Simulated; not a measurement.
All-electron atom: Cm2+ in [Rn] 5f8. Method: scalar-relativistic Kohn-Sham, PBE, spin-unpolarised, spherical densities, finite nucleus; Fermi nuclear charge, rms radius 5.8153 fm; computed with a radial shooting solver on a logarithmic mesh with Libxc functionals.

X-ray form factor f0, the Fourier transform of the density (f0(0) = 94):

sin(theta)/lambda (1/angstrom),f0 (electrons)
0.05,92.996
0.1,90.201
0.15,86.151
0.2,81.474
0.25,76.692
0.3,72.136
0.4,64.196
0.5,57.748
0.6,52.384
0.8,43.822
1,37.337
1.25,31.106
1.5,26.098
2,18.850

Run time: the calculation behind this took 0.17 s (wall time) on one thread (processor not recorded).
